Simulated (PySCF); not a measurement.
Al(H)2(Me)(NH3) (CH₈AlN), SMILES N.[CH3][AlH2] (of its parts, which are bonded in the computed structure), neutral, multiplicity 1.

The structure is a stationary point at TPSSh-D3(BJ)/def2-SVP.

Level of theory: TPSSh-D3(BJ)/def2-SVP in PySCF 2.14.0.

Frequencies are harmonic and unscaled.

```csv
mode,ν (cm⁻¹),IR (km/mol),moving atoms (share of kinetic energy)
1,113,0.2,H 98 %
2,119,0.5,H 94 %
3,146,5.8,"H 36 %, C 24 %, N 22 %, Al 18 %"
4,362,12.0,H 95 %
5,411,7.7,"N 51 %, Al 33 %, H 15 %"
6,418,9.4,H 99 %
7,489,25.7,H 92 %
8,593,2.8,"C 49 %, H 26 %, Al 24 %"
9,692,8.5,"H 76 %, C 12 %"
10,701,4.1,"H 85 %, N 10 %"
11,755,147.1,"H 72 %, C 14 %, Al 10 %"
12,756,373.1,"H 85 %, Al 9 %"
13,798,354.4,"H 87 %, Al 11 %"
14,1234,34.9,"H 80 %, C 18 %"
15,1245,125.0,"H 83 %, N 15 %"
16,1450,0.8,H 95 %
17,1456,0.3,H 95 %
18,1640,17.9,H 95 %
19,1641,20.0,H 95 %
20,1857,380.9,H 95 %
21,1871,181.5,H 98 %
22,2994,18.8,H 97 %
23,3072,33.1,"H 91 %, C 9 %"
24,3077,23.2,"H 91 %, C 9 %"
25,3435,13.4,H 98 %
26,3553,36.1,"H 92 %, N 8 %"
27,3554,39.6,"H 92 %, N 8 %"
```
